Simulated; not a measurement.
The numbers below are computed, except where a source is named.
The uranium ion U81+, configuration [Ne] 3s1 (the NIST ground configuration).

Level of theory: Dirac Kohn-Sham, relativistic LDA (MacDonald-Vosko exchange, VWN5 correlation), spin-unpolarised, spherical densities, finite nucleus; Fermi nuclear charge, rms radius 5.8571 fm (a radial shooting solver on a logarithmic mesh with Libxc functionals).

Energy parts (eV):
| part | energy |
|---|---|
| total | -504807.81 |
| kinetic | 650751.44 |
| electron-nucleus | -1184139.55 |
| Hartree | 31941.86 |
| exchange-correlation | -3361.57 |

Orbitals (lengths in bohr, moments of r in powers of bohr; r(max) is where P^2 peaks):
orbital,occ.,eigenvalue (eV),<r^2>,r(max),<1/r>
1s1/2,2,-123076.9,0.0002642,0.008178,121.8
2s1/2,2,-29293.72,0.003787,0.04847,31.25
2p1/2,2,-28689.90,0.002595,0.03451,31.15
2p3/2,4,-24801.19,0.003685,0.04321,23.07
3s1/2,1,-12078.33,0.02136,0.1306,12.46

The highest occupied level is 3s1/2 at -12078.3 eV. The density falls to 0.001 e/bohr^3 at r = 0.39 bohr. The electron density at the nucleus is 5.878e+06 e/bohr^3. Summed over all electrons, <r^2> = 0.04939 bohr^2, which gives a Langevin (diamagnetic) susceptibility term of -0.0391 x 10^-6 cm^3/mol.

The run behind this took 0.04 s (wall time) on one thread (processor not recorded).
